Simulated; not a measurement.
The thorium ion Th9+, 81 electrons, occupied as [Hg] 6p1 (the NIST ground configuration). All-electron calculation, scalar-relativistic Kohn-Sham, PBE, spin-polarised, spherical densities, finite nucleus; open shells are filled with parallel spins first (spin-orbit coupling, left out, can overturn this in heavy ions); Fermi nuclear charge, rms radius 5.7848 fm. Program: a radial shooting solver on a logarithmic mesh with Libxc functionals.

Normalised radial functions P(r) = r R(r), r in bohr:

```
   r/bohr * 6s up, o 6p up (the largest magnitude, 1.04, reaches the edge; | marks zero, & curves that meet)
0.0008561                             o *
0.0009887                             o *
 0.001142                             o *
 0.001319                             o *
 0.001535                             o *
 0.001773                             o *
 0.002048                             o  *
 0.002365                             o  *
 0.002731                             o  *
 0.003154                             o  *
 0.003642                             o  *
 0.004207                             |o  *
 0.004858                             |o  *
  0.00561                             |o  *
 0.006479                             |o  *
 0.007483                             |o *
 0.008711                             | o*
  0.01006                             | o*
  0.01162                             | &
  0.01342                             |* o
   0.0155                             *  o
   0.0179                            *|   o
  0.02067                           * |   o
  0.02387                          *  |    o
  0.02757                         *   |    o
  0.03184                        *    |    o
  0.03677                        *    |    o
  0.04246                        *    |   o
  0.04904                         *   |  o
  0.05709                           * |o
  0.06593                            o*
  0.07614                          o  |  *
  0.08794                        o    |     *
   0.1016                      o      |      *
   0.1173                      o      |       *
   0.1355                       o     |     *
   0.1564                          o  | *
   0.1807                           * |o
   0.2086                      *      |    o
    0.241                   *         |        o
   0.2783                   *         |         o
   0.3214                      *      |       o
   0.3741                             *  o
   0.4321                          o  |       *
    0.499                   o         |             *
   0.5763               o             |               *
   0.6656               o             |           *
   0.7686                   o         |   *
   0.8877                      *    o |
    1.025           *                 |       o
    1.184    *                        |                o
    1.367  *                          |                      o
    1.579    *                        |                        o
    1.824          *                  |                      o
    2.123                 *           |                o
    2.452                      *      |          o
    2.832                          *  |     o
     3.27                            *|  o
    3.777                             *o
    4.362                             &
    5.037                             &
```

6s up: eigenvalue -147.12 eV, 5 radial nodes at r = 0.0160, 0.0655, 0.168, 0.371, 0.808 bohr, <r> = 1.42 bohr, 90 % of the charge inside 1.99 bohr. 6p up: eigenvalue -119.61 eV, 4 radial nodes at r = 0.0612, 0.174, 0.402, 0.911 bohr, <r> = 1.63 bohr, 90 % of the charge inside 2.27 bohr.

The calculation behind this took 0.32 s of wall time on one thread (processor not recorded).
